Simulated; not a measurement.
Input (RI-MP2/def2-QZVPP):
A basis named .json is the Basis Set Exchange file of that set.

Input:
```yaml
crystal:
  periodic: [false, false, false]
  atoms:
    - {symbol: Li, position_ang: [-0.00000000, -0.00000000, -1.81701305]}
    - {symbol: Cl, position_ang: [0.00000000, 0.00000000, 0.32064936]}
basis:
  gaussian:
    orbitals: def2-QZVPP.json
    fitting: {mean_field: def2-universal-jkfit, correlation: def2-QZVPP-RIFIT.json}
total_charge: -1
magnetization: {spin_polarized: true, initial_magnetization: 1}
correlation: {method: mp2, electrons: outside_noble_gas}
```

End of the output:

```
integrals: 0.02 GiB planned
179 factors; integrals over basis functions are off by at most 2.9e0 eV
268 factors; integrals over basis functions are off by at most 1.6e0 eV
mean field: 0.14 GiB planned
mean field evaluation 1: about -12708.9726 eV, gradient 9.8e0 eV
mean field evaluation 2: about -12709.5532 eV, gradient 5.2e0 eV
mean field evaluation 4: about -12709.6943 eV, gradient 4.9e-1 eV
mean field evaluation 8: about -12708.9183 eV, gradient 2.5e0 eV
mean field -12709.70213989 eV, -467.0729386954 hartree, gradient 1.8e-6 eV, S^2 0.750169; 2 other end points of the search recorded, 0 dependent functions left out
6 core orbitals not correlated
reference -12709.70213989 eV, -467.0729386954 hartree; 5, 4 occupied and 94, 95 virtual orbitals, 268 factors
second order -6.13122308 eV of doubles, -0.00000000 eV of singles
Total energy: -12715.83336297 eV, -467.2982569877 hartree
```
